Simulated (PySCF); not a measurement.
Intended: C$_{2}$H$_{8}$FNOSi, singlet, at a GFN2-xTB geometry, PBE0/6-31G in PySCF.

Here is a job for PySCF.
```python
from pyscf import gto, scf, dft

mol = gto.M(
    atom='''
Si    0.762396   -0.273928   -0.699033
N     1.535625   -1.356291    0.384962
F     1.605772    1.054889   -1.031271
O    -0.542244    0.385170   -0.031783
C    -1.679285   -0.224166    0.512245
C    -2.412248    0.771192    1.399206
H     0.555339   -0.967513   -1.954384
H     1.545411   -1.148442    1.371058
H     2.397010   -1.799982    0.116301
H    -2.330371   -0.552800   -0.307149
H    -1.389302   -1.109468    1.089616
H    -1.766935    1.089103    2.213911
H    -2.690890    1.646725    0.819064
H    -3.307985    0.313884    1.810318
''',
    basis='6-31g',
    charge=0,
    spin=0,
    verbose=4,
)

mf = dft.RKS(mol)
mf.xc = '0.25*HF + PBE, PBE'
mf.kernel()
```

It wrote (shortened):

```
PySCF version 2.14.0

[INPUT] verbose = 4
[INPUT] num. atoms = 14
[INPUT] num. electrons = 58
[INPUT] charge = 0
[INPUT] spin (= nelec alpha-beta = 2S) = 0
[INPUT] symmetry False subgroup None
[INPUT] Mole.unit = angstrom
[INPUT] Symbol           X                Y                Z      unit          X                Y                Z       unit  Magmom
[...]
nuclear repulsion = 329.07812872482
number of shells = 48
number of NR pGTOs = 188
number of NR cGTOs = 74
basis = 6-31g
ecp = {}

******** <class 'pyscf.dft.rks.RKS'> ********
method = RKS
initial guess = minao
damping factor = 0
level_shift factor = 0
DIIS = <class 'pyscf.scf.diis.CDIIS'>
diis_start_cycle = 1
diis_space = 8
diis_damp = 0
SCF conv_tol = 1e-09
SCF conv_tol_grad = None
SCF max_cycles = 50
direct_scf = True
direct_scf_tol = 1e-13
XC library pyscf.dft.libxc version 7.1.2
    S. Lehtola, C. Steigemann, M. J. T. Oliveira, and M. A. L. Marques,  SoftwareX 7, 1–5 (2018)
XC functionals = 0.25*HF + PBE, PBE
    J. P. Perdew, K. Burke, and M. Ernzerhof,  Phys. Rev. Lett. 77, 3865 (1996)
    J. P. Perdew, K. Burke, and M. Ernzerhof,  Phys. Rev. Lett. 78, 1396 (1997)
    J. P. Perdew, K. Burke, and M. Ernzerhof,  Phys. Rev. Lett. 77, 3865 (1996)
    J. P. Perdew, K. Burke, and M. Ernzerhof,  Phys. Rev. Lett. 78, 1396 (1997)
radial grids:
    Treutler-Ahlrichs [JCP 102, 346 (1995); DOI:10.1063/1.469408] (M4) radial grids

becke partition: Becke, JCP 88, 2547 (1988); DOI:10.1063/1.454033
pruning grids: <function nwchem_prune>
grids dens level: 3
symmetrized grids: False
atomic radii adjust function: <function treutler_atomic_radii_adjust>
small_rho_cutoff = 0
Set gradient conv threshold to 3.16228e-05
Initial guess from minao.
tot grids = 168128
init E= -614.958082277142
[...]
cycle= 1 E= -614.155388466067  delta_E= 0.803  |g|= 1.35  |ddm|= 3.35
[...]
cycle= 2 E= -613.86700754523  delta_E= 0.288  |g|= 1.83  |ddm|=  2.7
[...]
cycle= 3 E= -614.508196576549  delta_E= -0.641  |g|= 0.153  |ddm|= 1.78
[...]
cycle= 4 E= -614.51229892648  delta_E= -0.0041  |g|= 0.0713  |ddm|= 0.178
[...]
cycle= 5 E= -614.51336209766  delta_E= -0.00106  |g|= 0.00964  |ddm|= 0.0592
[...]
cycle= 6 E= -614.513383693889  delta_E= -2.16e-05  |g|= 0.00247  |ddm|= 0.0101
[...]
cycle= 7 E= -614.513385294642  delta_E= -1.6e-06  |g|= 0.000389  |ddm|= 0.00291
[...]
cycle= 8 E= -614.51338531535  delta_E= -2.07e-08  |g|= 0.000265  |ddm|= 0.000526
[...]
cycle= 9 E= -614.51338532919  delta_E= -1.38e-08  |g|= 1.59e-05  |ddm|= 0.000211
[...]
cycle= 10 E= -614.51338532926  delta_E= -7e-11  |g|= 3.24e-06  |ddm|= 2.39e-05
[...]
Extra cycle  E= -614.513385329263  delta_E= -3.18e-12  |g|= 2.99e-06  |ddm|= 6.51e-06
converged SCF energy = -614.513385329263
```

**Question.** Find the mistake and give the fix.

**Answer.** The exchange weights add up to more than one. The run ends without an error, but with the wrong result: -614.51339 Eh against -599.83005 Eh for the correct input (-14.68 Eh). Signs: functional in use 0.25*HF + PBE, PBE in place of pbe0. Mend: '0.25*HF + 0.75*PBE, PBE'.
```diff
 mf = dft.RKS(mol)
-mf.xc = '0.25*HF + PBE, PBE'
+mf.xc = 'pbe0'
 mf.kernel()
```
